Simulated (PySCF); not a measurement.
Isomers of C7H11N, one GFN2-xTB conformer each. Single-point energies are computed at PBE0/pcSseg-1 (PySCF, gas phase, no added dispersion term), electronic only.

Problem. Rank them by PBE0/pcSseg-1 energy, lowest first (kJ/mol).
A. `[CH2:1]=[C:2]1[CH2:3][CH2:4][C@H:5]1/[CH:6]=[N:7]\[CH3:8]` with C4–C5–C6–N7 -81°
B. `[CH2:1]=[C:2]([CH:3]1[CH2:4][CH2:5]1)[C@H:6]1[CH2:7][NH:8]1` with C1–C2–C3–C4 -43°, C1–C2–C6–C7 129°
C. `[CH3:1][C:2]#[C:3][C@@H:4]1[CH2:5][N:6]1[CH2:7][CH3:8]` with C5–N6–C7–C8 -156°
D. `[CH3:1][C@H:2]1[CH2:3][C@@H:4]([CH2:5][C:6]#[N:7])[CH2:8]1` with C3–C4–C5–C6 174°, C1–C2–C3–C4 131°, C2–C3–C4–C5 -131°, C3–C4–C8–C2 11°, C1–C2–C8–C4 -131°
E. `[CH3:1]\[CH:2]=[CH:3]/[CH:4]=[CH:5]\[CH:6]=[N:7]/[CH3:8]` with C2–C3–C4–C5 180°, C4–C5–C6–N7 180°
F. `[CH:1](=[CH:2]\[C@H:3]1[CH2:4][NH:5]1)/[CH:6]1[CH2:7][CH2:8]1` with C1–C2–C3–C4 142°, C2–C1–C6–C7 146°
G. `[CH2:1]=[CH:2][C:3](=[CH2:4])[C:5](=[CH2:6])[CH2:7][NH2:8]` with C1–C2–C3–C4 172°, C2–C3–C5–C6 100°, C3–C5–C7–N8 -177°, C5–C7–N8–H 65° and -177°
H. `[N:1]#[C:2][CH:3]1[CH2:4][CH2:5][CH2:6][CH2:7][CH2:8]1` with C2–C3–C4–C5 66°, C3–C4–C5–C6 57°, C4–C5–C6–C7 -58°, C5–C6–C7–C8 58°
I. `[CH2:1]=[N:2][C@@H:3]1[CH2:4][C@@:5]12[CH2:6][C@H:7]2[CH3:8]` with C1–N2–C3–C4 -148°

Solution. H (0.0), D (93.7), E (172.8), G (201.4), A (213.9), F (239.4), I (240.6), B (246.7), C (282.5).

As drawn, the lowest has a C≡N group, which the highest lacks; the highest has a three-membered ring and a C≡C bond, which the lowest lacks. Neighbours about 10 kJ/mol apart or less (C(=C\[C@H]1CN1)/C1CC1 and C=N[C@@H]1C[C@@]12C[C@H]2C; C=N[C@@H]1C[C@@]12C[C@H]2C and C=C(C1CC1)[C@H]1CN1) can change places with a better method, another conformer or zero-point energy. GFN2-xTB itself gives, in the same order: 0.0, 73.9, 167.7, 239.7, 141.2, 179.3, 172.1, 182.3, 181.4. Both levels put the same isomer lowest; measured from each level's own lowest isomer, the values differ by up to 101.1 kJ/mol (CC#C[C@@H]1CN1CC: 181.4 against 282.5).

Problem. Which frontier levels, dipoles and rotational constants go with these structures?

Solution. 
```csv
SMILES,"HOMO (eV, PBE0/pcSseg-1)",LUMO (eV),dipole (D),"A, B, C (MHz)"
N#CC1CCCCC1,-8.81,0.74,3.97,"3041, 1816, 1607"
C[C@H]1C[C@@H](CC#N)C1,-8.61,0.79,4.23,"5358, 1038, 969.3"
C\C=C/C=C\C=N/C,-6.55,-1.71,3.10,"9207, 704.7, 659.9"
C=CC(=C)C(=C)CN,-6.72,-0.78,1.47,"2866, 1468, 1249"
C=C1CC[C@H]1/C=N\C,-6.67,-0.12,2.03,"4100, 1316, 1085"
C(=C\[C@H]1CN1)/C1CC1,-6.39,0.52,1.51,"8659, 765.1, 746.0"
C=N[C@@H]1C[C@@]12C[C@H]2C,-7.18,-0.14,1.10,"3145, 1668, 1261"
C=C(C1CC1)[C@H]1CN1,-6.47,0.33,1.44,"3678, 1481, 1252"
CC#C[C@@H]1CN1CC,-6.41,1.11,1.68,"2978, 1352, 1033"
```

Cost: 9 timed runs behind this (PBE0/pcSseg-1 NMR shielding; inputs of 19 atoms) needed 23 s to 1.8 min of wall time each (median 31 s), on one thread of Arm Neoverse V1 or Arm Neoverse V2 (where recorded). Some hosts were shared with other jobs, which can slow a run.
